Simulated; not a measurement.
Starting geometry of a relaxation: ZrH, multiplicity 6.

```xyz
2

Zr    -0.0387    -0.0311    -1.0318
H      0.0387     0.0311     1.0318
```
Charge 0, spin multiplicity 6.

Problem. Does this structure survive relaxation with PBE0/def2-TZVP with def2 ECPs, unrestricted, and what comes out?

Solution. After 13 energy evaluations the energy has fallen by 18.43 kJ/mol and it ends as separated Zr + H (closest contact Zr1···H2 5.5 Å). Against the intended bonding: No longer counted as bonds: Zr1–H2 (2.07 → 5.47 Å). The end point (C∞v): shallow minimum of a very loose contact (lowest mode 32 cm⁻¹).

Final geometry:
```xyz
2

Zr    -0.1025    -0.0824    -2.7335
H      0.1025     0.0824     2.7335
```

At this level the state lies 277.2 kJ/mol above the end found at multiplicity 4. At the end point <S²> = 8.75. Spin–orbit coupling is left out, which matters for heavy atoms. Which piece holds the spin is not read from the run. Distances between the pieces and their soft modes are only loosely converged. Bonds are judged by distance (1.2 times the sum of covalent radii, 1.32 for bridging hydrogen, 1.5 where pieces are held stiffly; atoms across a flat four-ring of two O, N, S or halogen bridges, and doubly bridged s-block atoms, are not joined).
